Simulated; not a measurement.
Results of a calculation; reference values are marked as such.
As11+, 22 electrons, occupied as [Ne] 3s1.5 3p6 3d4 4d0.5 (fractional occupations, a model configuration). Level of theory: scalar-relativistic Kohn-Sham, XLYP, spin-unpolarised, spherical densities, point nucleus (a radial shooting solver on a logarithmic mesh with Libxc functionals).

Local quantities along the radius. ELF = 1/(1 + alpha^2) is the electron localisation function; alpha = (tau - tau_W)/tau_unif compares the Pauli kinetic energy density with that of the uniform gas. tau is taken from the large components.

```
   r/bohr * ELF (the largest magnitude, 1, reaches the edge; | marks zero)
 0.001731 |                                                      *
 0.002218 |                                                      *
 0.002865 |                                                      *
 0.003701 |                                                      *
 0.004743 |                                                      *
 0.006127 |                                                      *
 0.007851 |                                                      *
  0.01014 |                                                      *
    0.013 |                                                      *
  0.01679 |                                                      *
  0.02169 |                                                     *
  0.02779 |                                                    *
   0.0359 |                                                *
    0.046 |                                   *
  0.05942 |                   *
  0.07676 |                *
  0.09836 |                           *
   0.1271 |                                        *
   0.1628 |                                           *
   0.2103 |                                  *
   0.2717 |            *
   0.3482 |               *
   0.4497 |                                   *
   0.5763 |                                          *
   0.7444 |                                   *
    0.954 |          *
    1.232 |*
    1.592 |*
     2.04 *
    2.635 *
    3.377 *
```

On this mesh the ELF has minima near r = 0.068, 0.31 bohr, which separate the shells, and maxima near 0.16 (0.80), 0.58 (0.78).

Timing: the run behind this needed 0.09 s of wall time on one thread of Arm Neoverse V2. The host was shared, so the time is rough.
